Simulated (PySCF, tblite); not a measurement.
Parent: `[CH3:1][CH:2]([CH3:3])[C:4]1=[N:5][N:6]([CH3:7])[CH2:8][C@H:9]1[CH3:10]` with C1–C2–C4–N5 -60°, C4–N5–N6–C7 151°, N5–N6–C8–C9 -18°, N6–C8–C9–C10 -103°, C2–C4–C9–C8 173°, C8H16N2.

Structures optimised with GFN2-xTB, isolated species. One conformer each, not checked by frequencies here.

```
coordinate of the parent    value
                   C1–C2  1.530 Å
                   C2–C3  1.531 Å
                   C2–C4  1.495 Å
                   C4=N5  1.274 Å
                   N5–N6  1.357 Å
                   N6–C7  1.436 Å
                   N6–C8  1.466 Å
                   C8–C9  1.536 Å
                  C9–C10  1.529 Å
                   C4–C9  1.523 Å
                C1–C2–C3   110.2°
                C1–C2–C4   110.5°
                C3–C2–C4   109.8°
                C2–C4–N5   123.2°
                C2–C4–C9   124.0°
                N5–C4–C9   112.7°
                C4–N5–N6   111.1°
                N5–N6–C7   116.2°
                N5–N6–C8   109.9°
                C7–N6–C8   118.2°
                N6–C8–C9   103.2°
               C8–C9–C10   112.5°
                C4–C9–C8    99.9°
               C4–C9–C10   111.1°
```

How does the shared frame change in `[CH3:1][CH:2]([CH3:3])[C:4]1=[N:5][NH:6][CH2:7][C@H:8]1[CH3:9]` with C1–C2–C4–N5 59°, C4–N5–N6–C7 13°, N5–N6–C7–C8 -17°, N6–C7–C8–C9 -104°, C2–C4–C8–C7 173°, C7H14N2? Atoms pair as C1 = C3, C2 = C2, C3 = C1, C4 = C4, N5 = N5, N6 = N6, C8 = C7, C9 = C8, C10 = C9 (parent first).

```json
{"parent": "C1–C2", "relative": "C3–C2", "value in the relative": "1.531 Å", "change": "+0.001"}
{"parent": "C2–C3", "relative": "C2–C1", "value in the relative": "1.531 Å", "change": "0.000"}
{"parent": "C2–C4", "relative": "C2–C4", "value in the relative": "1.495 Å", "change": "0.000"}
{"parent": "C4=N5", "relative": "C4=N5", "value in the relative": "1.273 Å", "change": "-0.001"}
{"parent": "N5–N6", "relative": "N5–N6", "value in the relative": "1.360 Å", "change": "+0.003"}
{"parent": "N6–C8", "relative": "N6–C7", "value in the relative": "1.468 Å", "change": "+0.002"}
{"parent": "C8–C9", "relative": "C7–C8", "value in the relative": "1.539 Å", "change": "+0.003"}
{"parent": "C9–C10", "relative": "C8–C9", "value in the relative": "1.528 Å", "change": "-0.001"}
{"parent": "C4–C9", "relative": "C4–C8", "value in the relative": "1.523 Å", "change": "0.000"}
{"parent": "C1–C2–C3", "relative": "C3–C2–C1", "value in the relative": "110.4°", "change": "+0.2"}
{"parent": "C1–C2–C4", "relative": "C3–C2–C4", "value in the relative": "110.2°", "change": "-0.3"}
{"parent": "C3–C2–C4", "relative": "C1–C2–C4", "value in the relative": "109.9°", "change": "+0.1"}
{"parent": "C2–C4–N5", "relative": "C2–C4–N5", "value in the relative": "123.2°", "change": "0.0"}
{"parent": "C2–C4–C9", "relative": "C2–C4–C8", "value in the relative": "123.9°", "change": "-0.1"}
{"parent": "N5–C4–C9", "relative": "N5–C4–C8", "value in the relative": "112.8°", "change": "+0.1"}
{"parent": "C4–N5–N6", "relative": "C4–N5–N6", "value in the relative": "110.9°", "change": "-0.2"}
{"parent": "N5–N6–C8", "relative": "N5–N6–C7", "value in the relative": "110.3°", "change": "+0.4"}
{"parent": "N6–C8–C9", "relative": "N6–C7–C8", "value in the relative": "102.9°", "change": "-0.3"}
{"parent": "C8–C9–C10", "relative": "C7–C8–C9", "value in the relative": "112.6°", "change": "+0.1"}
{"parent": "C4–C9–C8", "relative": "C4–C8–C7", "value in the relative": "100.2°", "change": "+0.3"}
{"parent": "C4–C9–C10", "relative": "C4–C8–C9", "value in the relative": "111.0°", "change": "-0.1"}
```

No shared bond changes by more than 0.004 Å. Point group C1 → C1.

How does the shared frame change in `[CH3:1][CH:2]([CH3:3])[C:4]1=[N:5][N:6]([CH3:7])[CH2:8][CH2:9]1` with C1–C2–C4–N5 115°, C4–N5–N6–C7 151°, N5–N6–C8–C9 -16°, N6–C8–C9–C4 13°, C2–C4–C9–C8 175°, C7H14N2? Atoms pair as C1 = C3, C2 = C2, C3 = C1, C4 = C4, N5 = N5, N6 = N6, C7 = C7, C8 = C8, C9 = C9 (parent first).

```tsv
parent	relative	value in the relative	change
C1–C2	C3–C2	1.531 Å	+0.001
C2–C3	C2–C1	1.532 Å	+0.001
C2–C4	C2–C4	1.493 Å	-0.002
C4=N5	C4=N5	1.273 Å	-0.001
N5–N6	N5–N6	1.357 Å	0.000
N6–C7	N6–C7	1.436 Å	0.000
N6–C8	N6–C8	1.468 Å	+0.002
C8–C9	C8–C9	1.533 Å	-0.003
C4–C9	C4–C9	1.520 Å	-0.003
C1–C2–C3	C3–C2–C1	110.4°	+0.2
C1–C2–C4	C3–C2–C4	110.9°	+0.4
C3–C2–C4	C1–C2–C4	110.8°	+1.0
C2–C4–N5	C2–C4–N5	122.7°	-0.5
C2–C4–C9	C2–C4–C9	124.7°	+0.7
N5–C4–C9	N5–C4–C9	112.6°	-0.1
C4–N5–N6	C4–N5–N6	111.2°	+0.1
N5–N6–C7	N5–N6–C7	116.6°	+0.4
N5–N6–C8	N5–N6–C8	110.1°	+0.2
C7–N6–C8	C7–N6–C8	118.3°	+0.1
N6–C8–C9	N6–C8–C9	103.2°	0.0
C4–C9–C8	C4–C9–C8	100.5°	+0.6
```

No shared bond changes by more than 0.004 Å. Point group C1 → C1.

How does the shared frame change in `[CH3:1][CH:2]([CH3:3])[C:4]1=[N:5][N:6]([CH3:7])[CH2:8][C@H:9]1[F:10]` with C1–C2–C4–N5 99°, C7H13FN2? Atoms pair as C1 = C1, C2 = C2, C3 = C3, C4 = C4, N5 = N5, N6 = N6, C7 = C7, C8 = C8, C9 = C9 (parent first).

```
  parent  relative  value in the relative  change
   C1–C2     C1–C2                1.534 Å  +0.004
   C2–C3     C2–C3                1.526 Å  -0.005
   C2–C4     C2–C4                1.492 Å  -0.003
   C4=N5     C4=N5                1.274 Å   0.000
   N5–N6     N5–N6                1.348 Å  -0.009
   N6–C7     N6–C7                1.438 Å  +0.002
   N6–C8     N6–C8                1.467 Å  +0.001
   C8–C9     C8–C9                1.530 Å  -0.006
   C4–C9     C4–C9                1.522 Å  -0.001
C1–C2–C3  C1–C2–C3                 110.5°    +0.3
C1–C2–C4  C1–C2–C4                 109.6°    -0.9
C3–C2–C4  C3–C2–C4                 110.9°    +1.1
C2–C4–N5  C2–C4–N5                 125.3°    +2.1
C2–C4–C9  C2–C4–C9                 122.8°    -1.2
N5–C4–C9  N5–C4–C9                 111.9°    -0.8
C4–N5–N6  C4–N5–N6                 111.8°    +0.7
N5–N6–C7  N5–N6–C7                 116.7°    +0.5
N5–N6–C8  N5–N6–C8                 110.6°    +0.7
C7–N6–C8  C7–N6–C8                 118.7°    +0.5
N6–C8–C9  N6–C8–C9                 103.3°    +0.1
C4–C9–C8  C4–C9–C8                 101.2°    +1.3
```

Of the parent's bonds, N5–N6 changes most (-0.009 Å). Bonds of the relative outside the shared frame: C9–F10 1.386 Å. Point group C1 → C1.

The numbers are calculated, not measured.
